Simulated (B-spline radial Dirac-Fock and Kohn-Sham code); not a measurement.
No⁹⁹⁺: scattering cross sections and density moments

System: the No⁹⁹⁺ ion, [He] 2s1.

Input file task.json (cfg lists n, l and occupation; rrms is the nuclear radius in fm):

```json
{"items": [{
  "Z": 102,
  "q": 99,
  "cfg": [[1, 0, 2], [2, 0, 1]],
  "A": 259,
  "rrms": 5.8989,
  "do": ["scatter"],
  "s": [0.0, 0.05, 0.1, 0.15, 0.2, 0.25, 0.3, 0.35, 0.4, 0.45, 0.5, 0.6, 0.7, 0.8, 0.9, 1.0, 1.1, 1.2, 1.4, 1.6, 1.8, 2.0, 2.5, 3.0, 3.5, 4.0, 5.0, 6.0],
  "pz": [0, 0.1, 0.2, 0.3, 0.4, 0.5, 0.6, 0.8, 1.0, 1.2, 1.4, 1.6, 1.8, 2.0, 2.5, 3.0, 4.0, 5.0, 7.0, 10.0, 15.0, 20.0, 30.0, 40.0, 60.0, 100.0],
  "hv_scatter": [1000, 5000, 8047.8, 10000, 20000, 30000, 500000, 1000000]
}]}
```

Launch: `python xray_run.py task.json out`

Method: Dirac-Fock densities. Computed with an atomic code on a B-spline grid.

```
Sum of ⟨r⟩                          : 0.06923 bohr
Sum of ⟨r²⟩                         : 0.002966 bohr²
Sum of ⟨1/r⟩                        : 340.31 per bohr
Langevin diamagnetic susceptibility : -0.00235 × 10⁻⁶ cm³/mol
Lamb shielding (α²/3)Σ⟨1/r⟩         : 6041 ppm
```

Coherent scattering is the Thomson cross section weighted by f₀², without anomalous dispersion; incoherent scattering is Klein-Nishina weighted by S. The Lamb formula is the non-relativistic shielding expression. Electron correlation is left out. A dash stands where the photon energy is too low for the impulse approximation behind that column.

```
hν (keV)  coherent (b)  incoherent (b)  incoherent per electron (b)
       1         5.987               –                            –
       5         5.980               –                            –
  8.0478         5.969               –                            –
      10         5.959               –                            –
      20         5.876               –                            –
      30         5.744               –                            –
     500        0.9921          0.5906                        0.197
    1000        0.3379          0.5300                        0.177
```

Incoherent scattering overtakes coherent scattering between 500 and 1000 keV.
